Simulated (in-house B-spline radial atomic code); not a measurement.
A radial electron density 4πr²n(r) was computed for an atom or ion in its tabulated ground configuration with a B-spline radial code for spherical atoms; method: Dirac-Hartree-Fock, average of configuration. Columns: r (bohr), 4πr²n(r) (electrons per bohr), bar.

```
0.000314    2.395 #
0.000363    3.003 #
 0.00042    3.761 ##
0.000486    4.697 ##
0.000561     5.83 ##
0.000649    7.241 ###
 0.00075    8.952 ####
0.000867    11.04 #####
   0.001    13.52 ######
 0.00116    16.63 #######
 0.00134    20.24 ########
 0.00155    24.56 ##########
 0.00179    29.57 ############
 0.00207    35.42 ##############
 0.00239    42.03 #################
 0.00276    49.46 ####################
 0.00319    57.67 ########################
 0.00369    66.51 ###########################
 0.00427     75.7 ###############################
 0.00493    84.65 ###################################
  0.0057    93.07 ######################################
 0.00659    100.2 #########################################
 0.00762    105.3 ###########################################
  0.0088    107.5 ############################################
  0.0102    106.2 ###########################################
  0.0118      101 #########################################
  0.0136    92.23 ######################################
  0.0157    80.22 #################################
  0.0182    65.83 ###########################
   0.021    51.56 #####################
  0.0243    38.52 ################
  0.0281    28.57 ############
  0.0324    22.43 #########
  0.0375    19.55 ########
  0.0433    18.85 ########
  0.0501    18.61 ########
  0.0579    17.41 #######
  0.0669    14.68 ######
  0.0773    10.83 ####
  0.0894    6.811 ###
   0.103    3.646 #
   0.119     1.58 #
   0.138   0.5279 
    0.16   0.1342 
   0.184  0.02752 
   0.213 0.003705
```

Task: Which atom or ion is it?
A. At81+
B. Bi82+
C. At83+
D. At82+

Result: D. The area under the curve, ∫4πr²n dr = ∫r·4πr²n d(ln r) on this logarithmic grid, is 3 electrons, which only this option has. The configuration is [He] 2s1.

Run time: a run of the calculation behind this needed 0.22 s (wall time) on one thread (processor not recorded).
